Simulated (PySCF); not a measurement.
Building multiplets from coupling constants

Geometry (Å), atoms numbered from 1 in this order:
```xyz
8

Cu   -0.0048   -0.0006   -1.2588
C    -0.3885    0.5661    0.6376
C     0.3919   -0.5658    0.6376
H     0.0561    1.5618    0.7431
H    -1.4758    0.5064    0.7562
H    -0.0510   -1.5609    0.7537
H     1.4806   -0.5047    0.7413
F    -0.0085   -0.0022   -3.0107
```

PySCF calculation with spin–spin couplings from PBE/pcJ-1 (pcSseg-1 on Cu), shieldings: GIAO B3LYP/pcSseg-1 (pcSseg-2 on Cu) and geometry from PBE0-D3(BJ)/def2-SVP; no solvent, no relativistic terms, a single conformation, equivalent nuclei averaged.

Shifts are taken against calculated references (same method and geometry level): $^{19}$F (σ = 171.94 ppm) against CFCl3; $^{1}$H (σ = 31.38 ppm) vs TMS.

Spectrometer: 500 MHz for $^{1}$H. First-order analysis; couplings under 1 Hz (under 4 Hz in carbon signals) are ignored, and nearly equal couplings are merged; the smaller ones broaden or split the lines further.

**Question.** What pattern does F8 show ($^{19}$F)?

**Answer.** A quintet at δ -140.8: 3.4 Hz to H4/H5/H6/H7 (4 × $^{1}$H, 3 bonds away). Lines in Hz from the centre (relative intensity): +6.8 (1), +3.4 (4), +0.0 (6), -3.4 (4), -6.8 (1). The outer lines are 13.6 Hz apart, the sum of the couplings kept, or 0.029 ppm at this field.

**Question.** What pattern does H4/H5/H6/H7 show ($^{1}$H)?

**Answer.** A doublet at δ 5.04: 3.4 Hz to F8 (1 × $^{19}$F, 3 bonds away). Lines in Hz from the centre (relative intensity): +1.7 (1), -1.7 (1). The outer lines are 3.4 Hz apart, the sum of the couplings kept, or 0.007 ppm at this field.

Wall-clock times with 8 atoms in the input: B3LYP/pcSseg-1 Cu:pcSseg-2 NMR shielding, 11 s; PBE/pcJ-1 Cu:pcSseg-1 indirect spin-spin coupling, 22 s. They ran on one thread (processor not recorded). The times give a sense of scale, and aren't a controlled comparison.
